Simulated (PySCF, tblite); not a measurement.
Isomers of C4H9NOSi2. Method: GFN2-xTB as coded in tblite; computed harmonic values from a numerical Hessian at the method's own geometry, unscaled. Errors from tens to a few hundred cm⁻¹ against measured bands are possible. Modes of hydrogen on silicon can be 10 to 20 % off. One conformer each.

Electronic energies: PBE0/pcSseg-1 single points on the GFN2-xTB geometries (PySCF, gas phase).

```json
{"SMILES": "N#CC[SiH2]C[SiH2]C=O", "electronic energy, lowest = 0 (kcal/mol)": "4.9"}
{"SMILES": "C[SiH2]/C=C(\\C#N)O[SiH3]", "electronic energy, lowest = 0 (kcal/mol)": "0.0"}
{"SMILES": "N#C[C@]([SiH3])(C=O)C[SiH3]", "electronic energy, lowest = 0 (kcal/mol)": "18.0"}
```

Q: How do GFN2-xTB zero-point energies change the relative energies?

A: 
| SMILES | ZPE (kcal/mol) | of it from modes above 1550 cm⁻¹ | electronic (kcal/mol) | with ZPE, lowest = 0 (kcal/mol) | lowest mode (cm⁻¹) | rings |
| --- | --- | --- | --- | --- | --- | --- |
| C[SiH2]/C=C(\C#N)O[SiH3] | 70.0 | 39.4 | 0.0 | 0.0 | 30 | 0 |
| N#CC[SiH2]C[SiH2]C=O | 71.2 | 39.8 | 4.9 | 6.1 | 32 | 0 |
| N#C[C@]([SiH3])(C=O)C[SiH3] | 68.7 | 38.2 | 18.0 | 16.7 | 46 | 0 |

The zero-point energies span 2.5 kcal/mol, from `N#C[C@]([SiH3])(C=O)C[SiH3]` to `N#CC[SiH2]C[SiH2]C=O`. The order is unchanged.

Q: And how do the electronic energies of GFN2-xTB itself compare?

A: `C[SiH2]/C=C(\C#N)O[SiH3]` 0.0; `N#CC[SiH2]C[SiH2]C=O` 46.5; `N#C[C@]([SiH3])(C=O)C[SiH3]` 28.0 kcal/mol, lowest = 0. Against the energies above, taken from the same isomer `C[SiH2]/C=C(\C#N)O[SiH3]`, the largest difference is 41.6 kcal/mol.

Q: What do entropy and thermal enthalpy add at 298.15 K and 1 bar (rigid rotor, harmonic oscillator, one conformer each)?

A: 
```csv
SMILES,point group,symmetry number,S (cal/(mol K)),H − H(0) (kcal/mol),ZPE + H − H(0) − TS (kcal/mol)
C[SiH2]/C=C(\C#N)O[SiH3],C1,1,111.3,8.21,45.1
N#CC[SiH2]C[SiH2]C=O,C1,1,106.6,7.79,47.2
N#C[C@]([SiH3])(C=O)C[SiH3],C1,1,106.3,8.00,45.0
```

Wall time of the runs with 17 atoms in the input: PBE0/pcSseg-1 NMR shielding in PySCF (3 runs), 54 to 97 s each. They ran on one thread of various Arm Neoverse and Intel Xeon processors. The hosts were shared with other jobs.
